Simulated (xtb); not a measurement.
xtb input (GFN-FF):

```bash
xtb mol.xyz --gfnff --opt tight --chrg 0 --uhf 0
```
mol.xyz:
```
2

Mg    -0.00000000    -0.00000000    -0.69576168
O      0.00000000     0.00000000     1.04364252
```

Output:

```
-----------------------------------------------------------
     |                   =====================                   |
     |                           x T B                           |
     |                   =====================                   |
     |                         S. Grimme                         |
     |          Mulliken Center for Theoretical Chemistry        |
     |                    University of Bonn                     |
      -----------------------------------------------------------

   xtb is free software: you can redistribute it and/or modify it under
   the terms of the GNU Lesser General Public License as published by
   the Free Software Foundation, either version 3 of the License, or
   (at your option) any later version.

   xtb is distributed in the hope that it will be useful,
   but WITHOUT ANY WARRANTY; without even the implied warranty of
   MERCHANTABILITY or FITNESS FOR A PARTICULAR PURPOSE.  See the
   GNU Lesser General Public License for more details.

   Cite this work as:
   * C. Bannwarth, E. Caldeweyher, S. Ehlert, A. Hansen, P. Pracht,
     J. Seibert, S. Spicher, S. Grimme, WIREs Comput. Mol. Sci., 2020, 11,
     e01493. DOI: 10.1002/wcms.1493

   for GFN2-xTB:
   * C. Bannwarth, S. Ehlert and S. Grimme., J. Chem. Theory Comput., 2019,
     15, 1652-1671. DOI: 10.1021/acs.jctc.8b01176
   for GFN1-xTB:
   * S. Grimme, C. Bannwarth, P. Shushkov, J. Chem. Theory Comput., 2017,
     13, 1989-2009. DOI: 10.1021/acs.jctc.7b00118
   for GFN0-xTB:
   * P. Pracht, E. Caldeweyher, S. Ehlert, S. Grimme, ChemRxiv, 2019, preprint.
     DOI: 10.26434/chemrxiv.8326202.v1
   for GFN-FF:
   * S. Spicher and S. Grimme, Angew. Chem. Int. Ed., 2020, 59, 15665-15673.
     DOI: 10.1002/anie.202004239

   for ALPB and GBSA implicit solvation:
   * S. Ehlert, M. Stahn, S. Spicher, S. Grimme, J. Chem. Theory Comput.,
     2021, 17, 4250-4261. DOI: 10.1021/acs.jctc.1c00471

   for ddCOSMO and CPCM-X implicit solvation:
   * M. Stahn, S. Ehlert, S. Grimme, J. Phys. Chem. A,
     2023, XX, XXXX-XXXX. DOI: 10.1021/acs.jpca.3c04382

   for DFT-D4:
   * E. Caldeweyher, C. Bannwarth and S. Grimme, J. Chem. Phys., 2017,
     147, 034112. DOI: 10.1063/1.4993215
   * E. Caldeweyher, S. Ehlert, A. Hansen, H. Neugebauer, S. Spicher,
     C. Bannwarth and S. Grimme, J. Chem. Phys., 2019, 150, 154122.
     DOI: 10.1063/1.5090222
   * E. Caldeweyher, J.-M. Mewes, S. Ehlert and S. Grimme, Phys. Chem. Chem. Phys.
     2020, 22, 8499-8512. DOI: 10.1039/D0CP00502A

   for sTDA-xTB:
   * S. Grimme and C. Bannwarth, J. Chem. Phys., 2016, 145, 054103.
     DOI: 10.1063/1.4959605

   in the mass-spec context:
   * V. Asgeirsson, C. Bauer and S. Grimme, Chem. Sci., 2017, 8, 4879.
[...]

........................................................................
.............................. CYCLE    3 ..............................
........................................................................
     iter. time                 ...        0 min,  0.000 sec
 * total energy  :    -0.1108869 Eh     change       -0.1807142E-03 Eh
   gradient norm :     0.0004003 Eh/α   predicted    -0.1754864E-03 (  -2.89%)
   displ. norm   :     0.0022967 α      lambda       -0.6129764E-06
   maximum displ.:     0.0022967 α      in ANC's #1, #1, #1, ...

........................................................................
.............................. CYCLE    4 ..............................
........................................................................
     iter. time                 ...        0 min,  0.000 sec
 * total energy  :    -0.1108872 Eh     change       -0.2518244E-06 Eh
   gradient norm :     0.0001807 Eh/α   predicted    -0.3064988E-06 (  21.71%)
   displ. norm   :     0.0007142 α      lambda       -0.8395696E-07
   maximum displ.:     0.0007142 α      in ANC's #1, #1, #1, ...

   *** GEOMETRY OPTIMIZATION CONVERGED AFTER 4 ITERATIONS ***

------------------------------------------------------------------------
 total energy gain   :        -0.0003132 Eh       -0.1965 kcal/mol
 total RMSD          :         0.0352099 a0        0.0186 Å
 total power (kW/mol):        -0.2055470 (step)-1499.7245 (real)
------------------------------------------------------------------------

 ANCopt (total)                0 d,  0 h,  0 min,  0.001 sec
 optimizer setup                ...        0 min,  0.000 sec ( 15.472%)
 model hessian                  ...        0 min,  0.000 sec (  3.942%)
 ANC generation                 ...        0 min,  0.000 sec ( 15.438%)
 coordinate transformation      ...        0 min,  0.000 sec (  2.687%)
 single point calculation       ...        0 min,  0.000 sec ( 12.727%)
 optimization log               ...        0 min,  0.000 sec ( 14.826%)
 hessian update                 ...        0 min,  0.000 sec (  0.965%)
 rational function              ...        0 min,  0.000 sec ( 14.218%)

================
 final structure:
================
2
 xtb: 6.7.1 (edcfbbe)
Mg           0.00000000000000        0.00000000000000       -0.71439396834746
O            0.00000000000000        0.00000000000000        1.06227480834746
Note: The following floating-point exceptions are signalling: IEEE_DIVIDE_BY_ZERO IEEE_UNDERFLOW_FLAG IEEE_DENORMAL
normal termination of xtb

 Bond Distances (Angstroems)
 ---------------------------
Mg1-O2=1.7767        O2-Mg1=1.7767
 Mg O  Rav=1.7767 sigma=0.0000  Rmin=1.7767  Rmax=1.7767     1

 selected bond angles (degree)
 --------------------

 selected dihedral angles (degree)
 ---------------------------------

           -------------------------------------------------
          |                Final Singlepoint                |
           -------------------------------------------------
         :::::::::::::::::::::::::::::::::::::::::::::::::::::
         ::                     SUMMARY                     ::
         :::::::::::::::::::::::::::::::::::::::::::::::::::::
         :: total energy              -0.110887180398 Eh    ::
         :: gradient norm              0.000180674306 Eh/a0 ::
         ::.................................................::
         :: bond energy               -0.074758518533 Eh    ::
         :: angle energy               0.000000000000 Eh    ::
         :: torsion energy             0.000000000000 Eh    ::
         :: repulsion energy           0.002837555023 Eh    ::
         :: electrostat energy        -0.038619226381 Eh    ::
         :: dispersion energy         -0.000346990507 Eh    ::
         :: HB energy                  0.000000000000 Eh    ::
         :: XB energy                  0.000000000000 Eh    ::
         :: bonded atm energy          0.000000000000 Eh    ::
         :: external energy            0.000000000000 Eh    ::
         :: add. restraining           0.000000000000 Eh    ::
         :: total charge              -0.000000000000 e     ::
         :::::::::::::::::::::::::::::::::::::::::::::::::::::

           -------------------------------------------------
          |                Property Printout                |
           -------------------------------------------------

molecular dipole:
                 x           y           z       tot (Debye)
 q only:        0.000       0.000      -0.759       1.928
           -------------------------------------------------
          |                Geometry Summary                 |
           -------------------------------------------------

      molecular mass/u    :       40.3044565
   center of mass at/Å    :        0.0000000       0.0000000      -0.0091210
  moments of inertia/u·Å² :        0.0000000E+00   0.3045512E+02   0.3045512E+02
rotational constants/cm⁻¹ :             Infinity   0.5535237E+00   0.5535237E+00

optimized geometry written to: xtbopt.xyz

           -------------------------------------------------
          | TOTAL ENERGY               -0.110887180398 Eh   |
          | GRADIENT NORM               0.000180674306 Eh/α |
           -------------------------------------------------
########################################################################
[WARNING] Runtime exception occurred
-1- gfnff_setup: Could not read topology file.
########################################################################

------------------------------------------------------------------------
------------------------------------------------------------------------
 total:
 SCF:
 ANC optimizer:
```
